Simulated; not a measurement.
Job for Sb(Me)(TeH)2 (CH5SbTe2), SMILES [CH3][Sb]([TeH])[TeH], B3LYP-D3(BJ)/def2-SVP.

Input:
```yaml
crystal:
  periodic: [false, false, false]
  atoms:
    - {symbol: Sb, position_ang: [0.40209764, -0.27771537, 1.01287749]}
    - {symbol: C, position_ang: [2.20489807, -0.97600941, 0.03723848]}
    - {symbol: H, position_ang: [2.35613545, -2.02660021, 0.25792591]}
    - {symbol: H, position_ang: [3.05235884, -0.41456431, 0.41378503]}
    - {symbol: H, position_ang: [2.14872236, -0.84492889, -1.03822809]}
    - {symbol: Te, position_ang: [0.38060195, 2.14120368, -0.29248234]}
    - {symbol: H, position_ang: [0.71436660, 2.90664419, 1.12175668]}
    - {symbol: Te, position_ang: [-1.14167422, -1.71858005, -0.72513745]}
    - {symbol: H, position_ang: [-2.43219280, -1.57743922, 0.28080680]}
basis:
  gaussian:
    orbitals: def2-SVP
hamiltonian:
  xc: b3lyp
  dispersion: d3bj
relax: {f_tol: 0.002, max_steps: 200}
```

It prints:

```
WARN dft: RAYON_NUM_THREADS=1 ignored (pool sized by the plan → 1); use --threads N
Functional definition: B3LYP
integrals: 0.10 GiB planned
1570 factors; integrals over basis functions are off by at most 3.8e-4 eV
mean field: 0.76 GiB planned
mean field evaluation 1: about -22243.9298 eV, gradient 4.7e1 eV
mean field evaluation 2: about -22236.8099 eV, gradient 6.4e1 eV
mean field evaluation 4: about -22249.7375 eV, gradient 2.9e0 eV
mean field evaluation 8: about -22249.8131 eV, gradient 9.8e-2 eV
mean field evaluation 16: about -22249.8132 eV, gradient 5.4e-5 eV
mean field -22249.81317730 eV, -817.6655528008 hartree, gradient 5.4e-5 eV, S^2 0.000000; 0 other end points of the search recorded, 0 dependent functions left out
the calculation of the forces begins
reference -22249.81344516 eV, -817.6655626443 hartree; 41, 41 occupied and 76, 76 virtual orbitals, 1570 factors
relax step   1: F+E_penalty+E_count = -22250.46611334 eV  Δ(F+E_penalty+E_count) = +0.000e0 eV  max|allowed force component| = 7.706e-1 eV/Å  Δτ_max = 0.0000 Å  (28 SCF iters, accepted)
these checks for a lower state are left out or cut short: starts, cluster_reference, orbital_swaps, neighbouring_geometries, increment
integrals: 0.10 GiB planned
1570 factors; integrals over basis functions are off by at most 4.0e-4 eV
mean field: 0.76 GiB planned
mean field -22249.70570949 eV, -817.6616034316 hartree, gradient 2.6e-5 eV, S^2 0.000000; 0 other end points of the search recorded, 0 dependent functions left out
the calculation of the forces begins
reference -22249.70598642 eV, -817.6616136085 hartree; 41, 41 occupied and 76, 76 virtual orbitals, 1570 factors
relax step   2: F+E_penalty+E_count = -22250.30932012 eV  Δ(F+E_penalty+E_count) = +1.568e-1 eV  max|allowed force component| = 1.286e0 eV/Å  Δτ_max = 0.1994 Å  (30 SCF iters, rejected (line search))
these checks for a lower state are left out or cut short: starts, cluster_reference, orbital_swaps, neighbouring_geometries, increment
integrals: 0.10 GiB planned
1570 factors; integrals over basis functions are off by at most 4.0e-4 eV
mean field: 0.76 GiB planned
mean field -22249.91659278 eV, -817.6693532495 hartree, gradient 2.0e-5 eV, S^2 0.000000; 0 other end points of the search recorded, 0 dependent functions left out
the calculation of the forces begins
reference -22249.91686346 eV, -817.6693631969 hartree; 41, 41 occupied and 76, 76 virtual orbitals, 1570 factors
relax step   3: F+E_penalty+E_count = -22250.54994969 eV  Δ(F+E_penalty+E_count) = -8.384e-2 eV  max|allowed force component| = 2.625e-1 eV/Å  Δτ_max = 0.0964 Å  (32 SCF iters, accepted)
these checks for a lower state are left out or cut short: starts, cluster_reference, orbital_swaps, neighbouring_geometries, increment
integrals: 0.10 GiB planned
1570 factors; integrals over basis functions are off by at most 4.1e-4 eV
mean field: 0.76 GiB planned
mean field evaluation 32: about -22249.8431 eV, gradient 2.9e0 eV
mean field -22249.91392929 eV, -817.6692553681 hartree, gradient 2.7e-5 eV, S^2 0.000000; 0 other end points of the search recorded, 0 dependent functions left out
the calculation of the forces begins
reference -22249.91419887 eV, -817.6692652748 hartree; 41, 41 occupied and 76, 76 virtual orbitals, 1570 factors
relax step   4: F+E_penalty+E_count = -22250.55247619 eV  Δ(F+E_penalty+E_count) = -2.527e-3 eV  max|allowed force component| = 1.997e-1 eV/Å  Δτ_max = 0.1000 Å  (31 SCF iters, accepted)
these checks for a lower state are left out or cut short: starts, cluster_reference, orbital_swaps, neighbouring_geometries, increment
integrals: 0.10 GiB planned
1570 factors; integrals over basis functions are off by at most 4.1e-4 eV
mean field: 0.76 GiB planned
mean field -22249.92075788 eV, -817.6695063141 hartree, gradient 2.2e-5 eV, S^2 0.000000; 0 other end points of the search recorded, 0 dependent functions left out
the calculation of the forces begins
reference -22249.92102768 eV, -817.6695162291 hartree; 41, 41 occupied and 76, 76 virtual orbitals, 1570 factors
relax step   5: F+E_penalty+E_count = -22250.55578710 eV  Δ(F+E_penalty+E_count) = -3.311e-3 eV  max|allowed force component| = 6.305e-2 eV/Å  Δτ_max = 0.0257 Å  (32 SCF iters, accepted)
these checks for a lower state are left out or cut short: starts, cluster_reference, orbital_swaps, neighbouring_geometries, increment
integrals: 0.10 GiB planned
1570 factors; integrals over basis functions are off by at most 4.1e-4 eV
[...]
relax step  28: F+E_penalty+E_count = -22250.56438402 eV  Δ(F+E_penalty+E_count) = -2.652e-3 eV  max|allowed force component| = 6.229e-3 eV/Å  Δτ_max = 0.0667 Å  (31 SCF iters, accepted)
these checks for a lower state are left out or cut short: starts, cluster_reference, orbital_swaps, neighbouring_geometries, increment
integrals: 0.10 GiB planned
1570 factors; integrals over basis functions are off by at most 4.1e-4 eV
mean field: 0.76 GiB planned
mean field -22249.93572356 eV, -817.6700562925 hartree, gradient 2.4e-5 eV, S^2 0.000000; 0 other end points of the search recorded, 0 dependent functions left out
the calculation of the forces begins
reference -22249.93599969 eV, -817.6700664403 hartree; 41, 41 occupied and 76, 76 virtual orbitals, 1570 factors
relax step  29: F+E_penalty+E_count = -22250.56491110 eV  Δ(F+E_penalty+E_count) = -5.271e-4 eV  max|allowed force component| = 6.002e-2 eV/Å  Δτ_max = 0.0633 Å  (31 SCF iters, accepted)
these checks for a lower state are left out or cut short: starts, cluster_reference, orbital_swaps, neighbouring_geometries, increment
integrals: 0.10 GiB planned
1570 factors; integrals over basis functions are off by at most 4.1e-4 eV
mean field: 0.76 GiB planned
mean field -22249.93593886 eV, -817.6700642048 hartree, gradient 2.3e-5 eV, S^2 0.000000; 0 other end points of the search recorded, 0 dependent functions left out
the calculation of the forces begins
reference -22249.93621494 eV, -817.6700743505 hartree; 41, 41 occupied and 76, 76 virtual orbitals, 1570 factors
relax step  30: F+E_penalty+E_count = -22250.56496385 eV  Δ(F+E_penalty+E_count) = -5.275e-5 eV  max|allowed force component| = 6.923e-2 eV/Å  Δτ_max = 0.0562 Å  (31 SCF iters, accepted)
these checks for a lower state are left out or cut short: starts, cluster_reference, orbital_swaps, neighbouring_geometries, increment
integrals: 0.10 GiB planned
1570 factors; integrals over basis functions are off by at most 4.1e-4 eV
mean field: 0.76 GiB planned
mean field -22249.93511985 eV, -817.6700341068 hartree, gradient 2.6e-5 eV, S^2 0.000000; 0 other end points of the search recorded, 0 dependent functions left out
the calculation of the forces begins
reference -22249.93539586 eV, -817.6700442500 hartree; 41, 41 occupied and 76, 76 virtual orbitals, 1570 factors
relax step  31: F+E_penalty+E_count = -22250.56522709 eV  Δ(F+E_penalty+E_count) = -2.632e-4 eV  max|allowed force component| = 5.382e-2 eV/Å  Δτ_max = 0.0181 Å  (25 SCF iters, accepted)
these checks for a lower state are left out or cut short: starts, cluster_reference, orbital_swaps, neighbouring_geometries, increment
integrals: 0.10 GiB planned
1570 factors; integrals over basis functions are off by at most 4.1e-4 eV
mean field: 0.76 GiB planned
mean field -22249.93625306 eV, -817.6700757514 hartree, gradient 2.1e-5 eV, S^2 0.000000; 0 other end points of the search recorded, 0 dependent functions left out
the calculation of the forces begins
reference -22249.93652912 eV, -817.6700858966 hartree; 41, 41 occupied and 76, 76 virtual orbitals, 1570 factors
relax step  32: F+E_penalty+E_count = -22250.56555858 eV  Δ(F+E_penalty+E_count) = -3.315e-4 eV  max|allowed force component| = 3.810e-3 eV/Å  Δτ_max = 0.0119 Å  (25 SCF iters, accepted)
these checks for a lower state are left out or cut short: starts, cluster_reference, orbital_swaps, neighbouring_geometries, increment
integrals: 0.10 GiB planned
1570 factors; integrals over basis functions are off by at most 4.2e-4 eV
mean field: 0.76 GiB planned
mean field evaluation 224: about -22249.8933 eV, gradient 3.1e-1 eV
mean field -22249.93614950 eV, -817.6700719458 hartree, gradient 1.0e-5 eV, S^2 0.000000; 0 other end points of the search recorded, 0 dependent functions left out
the calculation of the forces begins
reference -22249.93642553 eV, -817.6700820896 hartree; 41, 41 occupied and 76, 76 virtual orbitals, 1570 factors
relax step  33: F+E_penalty+E_count = -22250.56558622 eV  Δ(F+E_penalty+E_count) = -2.764e-5 eV  max|allowed force component| = 1.461e-3 eV/Å  Δτ_max = 0.0088 Å  (26 SCF iters, accepted)
these checks for a lower state are left out or cut short: starts, cluster_reference, orbital_swaps, neighbouring_geometries, increment
integrals: 0.10 GiB planned
1570 factors; integrals over basis functions are off by at most 4.2e-4 eV
mean field: 0.76 GiB planned
mean field -22249.93612914 eV, -817.6700711975 hartree, gradient 1.9e-5 eV, S^2 0.000000; 0 other end points of the search recorded, 0 dependent functions left out
the calculation of the forces begins
reference -22249.93640516 eV, -817.6700813409 hartree; 41, 41 occupied and 76, 76 virtual orbitals, 1570 factors
relax step  34: F+E_penalty+E_count = -22250.56559958 eV  Δ(F+E_penalty+E_count) = -1.335e-5 eV  max|allowed force component| = 5.104e-3 eV/Å  Δτ_max = 0.0101 Å  (25 SCF iters, accepted)
these checks for a lower state are left out or cut short: starts, cluster_reference, orbital_swaps, neighbouring_geometries, increment
integrals: 0.10 GiB planned
1570 factors; integrals over basis functions are off by at most 4.2e-4 eV
mean field: 0.76 GiB planned
mean field -22249.93610566 eV, -817.6700703347 hartree, gradient 1.7e-5 eV, S^2 0.000000; 0 other end points of the search recorded, 0 dependent functions left out
the calculation of the forces begins
reference -22249.93638167 eV, -817.6700804779 hartree; 41, 41 occupied and 76, 76 virtual orbitals, 1570 factors
relax step  35: F+E_penalty+E_count = -22250.56560233 eV  Δ(F+E_penalty+E_count) = -2.755e-6 eV  max|allowed force component| = 4.484e-3 eV/Å  Δτ_max = 0.0025 Å  (25 SCF iters, accepted)
these checks for a lower state are left out or cut short: starts, cluster_reference, orbital_swaps, neighbouring_geometries, increment
integrals: 0.10 GiB planned
1570 factors; integrals over basis functions are off by at most 4.2e-4 eV
mean field: 0.76 GiB planned
mean field -22249.93618269 eV, -817.6700731653 hartree, gradient 2.1e-5 eV, S^2 0.000000; 0 other end points of the search recorded, 0 dependent functions left out
the calculation of the forces begins
reference -22249.93645871 eV, -817.6700833089 hartree; 41, 41 occupied and 76, 76 virtual orbitals, 1570 factors
relax step  36: F+E_penalty+E_count = -22250.56560367 eV  Δ(F+E_penalty+E_count) = -1.343e-6 eV  max|allowed force component| = 1.693e-3 eV/Å  Δτ_max = 0.0028 Å  (25 SCF iters, accepted)
integrals: 0.10 GiB planned
1570 factors; integrals over basis functions are off by at most 4.2e-4 eV
mean field: 0.76 GiB planned
mean field evaluation 256: about -22249.9358 eV, gradient 3.0e-1 eV
mean field -22249.93618269 eV, -817.6700731653 hartree, gradient 2.1e-5 eV, S^2 0.000000; 1 other end points of the search recorded, 0 dependent functions left out
the calculation of the forces begins
reference -22249.93645871 eV, -817.6700833089 hartree; 41, 41 occupied and 76, 76 virtual orbitals, 1570 factors
Total energy: -22250.56587970 eV, -817.6932141036 hartree
Atom 0 at     0.556209    -0.272621     1.050269 Å, force    -0.000628     0.000721    -0.001693 eV/Å
Atom 1 at     2.302392    -1.069261    -0.020590 Å, force     0.000714    -0.000700     0.000126 eV/Å
Atom 2 at     2.354775    -2.151359     0.163902 Å, force    -0.000284     0.000448    -0.000119 eV/Å
Atom 3 at     3.201997    -0.576064     0.373321 Å, force    -0.000282     0.000366    -0.000093 eV/Å
Atom 4 at     2.222457    -0.882786    -1.099935 Å, force    -0.000122    -0.000060     0.000336 eV/Å
Atom 5 at     0.868800     2.255042    -0.150516 Å, force     0.000230    -0.001618     0.000161 eV/Å
Atom 6 at    -0.129850     2.952419     0.995132 Å, force    -0.000317     0.000302     0.000570 eV/Å
Atom 7 at    -1.218204    -1.630542    -0.663205 Å, force     0.000743     0.000506     0.000498 eV/Å
Atom 8 at    -2.473261    -1.412817     0.420164 Å, force    -0.000054     0.000035     0.000215 eV/Å
Dipole moment:     0.193497    -0.131500     0.208833 e Å
```

The calculation finished and met its thresholds.

Cost: about 5 core-minutes (a rough figure).
